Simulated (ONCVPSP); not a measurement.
# Pseudopotential generation for dysprosium (Dy): ONCV, PBEsol, scalar-relativistic.

```
Element                 : Dy
Generator               : ONCVPSP 4.0.1
Type                    : optimised norm-conserving Vanderbilt (ONCV)
Functional              : PBEsol
Relativity              : scalar-relativistic
Frozen core             : [Xe]
Valence charge          : 12
Reference configuration : 4f10 6s1 (charge +1)
Partial waves           : 6s: rc 3.15 bohr, ncon 5, nbas 8, qcut 1.9 1/bohr, 2 projectors, debl 1.3 Ha; p scattering state at 0.31 Ha: rc 2.40 bohr, ncon 5, nbas 9, qcut 2.9 1/bohr, 2 projectors, debl 1.4 Ha; d scattering state at 0.1 Ha: rc 3.30 bohr, ncon 4, nbas 7, qcut 3.2 1/bohr, 1 projector; 4f: rc 1.15 bohr, ncon 4, nbas 9, qcut 15.9 1/bohr, 2 projectors, debl 0.7 Ha
Local potential         : polynomial inside 0.90 bohr (lpopt 5, dvloc0 0 Ha)
Core correction         : Teter function, fcfact 4, rcfact 1.25
```

Q: Does this generation succeed?

A: No. ONCVPSP 4.0.1 stopped with "optimize: ERROR ps0norm > uunorm, code will stop": the continuity conditions at rc already need more norm inside rc than the all-electron wave has, so norm conservation cannot be met. It happened in the p channel.

Timing: the ONCVPSP run behind this lasted 1.3 s of wall time on one thread (processor not recorded).
